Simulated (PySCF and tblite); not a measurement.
C₅H₇FO, numbered as in [F:1][CH2:2][C:3]1=[CH:4][O:5][CH2:6][CH2:7]1: conformational analysis

Search: ETKDG, MMFF94s, GFN2-xTB, 60 starts; geometries at GFN2-xTB. Weights use PBE0-D3(BJ)/pcSseg-1 (IEF-PCM, benzene) energies plus GFN2-xTB zero-point and thermal terms (modes under about 100 cm⁻¹ blended into free rotors). Symmetry numbers and mirror images are counted. Conformers within 3 kcal/mol (GFN2-xTB free energy) were kept, 3 at most. GIAO shieldings: PBE0/pcSseg-1 (IEF-PCM, benzene). Couplings: B3LYP/6-31G* with pcJ-1 on H, F (gas phase; spin-dipole term only for pairs with B, N, F, Si or P). TDDFT excitations: CAM-B3LYP/def2-SVPD (IEF-PCM, benzene). Couplings are for ¹⁹F, ¹H; a prime marks the second kind of pair between the same two sets of atoms. H–H couplings come out 0.1 to 0.9 Hz lower than with pcJ-1 on all atoms. Shifts are against TMS (¹H), TMS (¹³C), CFCl3 (¹⁹F) at the same level. (PySCF 2.14, tblite 0.8.)

Torsions listed: F1–C2–C3–C7. The 5-ring runs over atoms 3–4–5–6–7. Of a mirror pair one member is shown.

```
conformer              shape   symmetry  E(GFN2) kcal/mol  E(DFT) kcal/mol  G(298.15 K) kcal/mol  weight %  dipole D
        1   5-ring flat; 69°  C1 (pair)              0.00             0.00                  0.00      96.6      1.81
        2  5-ring flat; 179°         Cs              0.21             1.73                  1.98       3.4      2.99
```

Weights (%) against temperature:

| T (K) | 1 | 2 | S(mix) cal/mol/K |
| --- | --- | --- | --- |
| 250 | 98.0 | 2.0 | 1.55 |
| 273.15 | 97.3 | 2.7 | 1.58 |
| 298.15 | 96.6 | 3.4 | 1.63 |
| 323.15 | 95.8 | 4.2 | 1.67 |
| 373.15 | 94.2 | 5.8 | 1.74 |

Averaged shifts at 298.15 K. ¹H: 6.54 (H4, 1H), 5.36 (H2, 2H), 4.72 (H6, 2H), 3.03 (H7, 2H) ppm. ¹³C: 155.6 (C4), 115.8 (C3), 81.1 (C2), 73.2 (C6), 35.1 (C7) ppm. ¹⁹F: -239.6 (F1) ppm.

Averaged couplings (Hz): ²J(F1,H2) 55.7, ²J(H2,H2) -10.6, ²J(H6,H6) -10.5, ³J(H6,H7) 14.8, ³J(H6,H7′) 8.0, ²J(H7,H7) -14.9. Computed couplings to fluorine can be off by tens of per cent at such levels.

Coordinates of conformer 1 (Å):

```xyz
14

F     2.421   -0.366   -1.141
C     1.949    0.149    0.055
C     0.468    0.251    0.040
C    -0.284    1.347   -0.015
O    -1.618    1.127   -0.024
C    -1.829   -0.290   -0.016
C    -0.442   -0.956    0.044
H     2.299   -0.540    0.833
H     2.416    1.131    0.176
H     0.009    2.381   -0.034
H    -2.450   -0.529    0.852
H    -2.379   -0.552   -0.924
H    -0.308   -1.554    0.948
H    -0.253   -1.598   -0.818
```

The minima are those of GFN2-xTB; planar forms about aryl–S or allylic bonds may be saddles in DFT. Unscaled ¹⁹F shifts at such levels can be off by tens of ppm; differences between conformers or isomers are more reliable. Shifts are unscaled: against experiment ¹³C can be off by 15 ppm or more and ¹H by 0.8 ppm.

Search and properties took 100 s on 1 thread of Intel Xeon 6975P-C (shared host) (rough), launched as `OMP_NUM_THREADS=1 python ens_run.py task.json out`.


Conformer gaps in pcSseg-1 on xTB geometries can be 2 kcal/mol off for S=O, P=O and other polar bonds.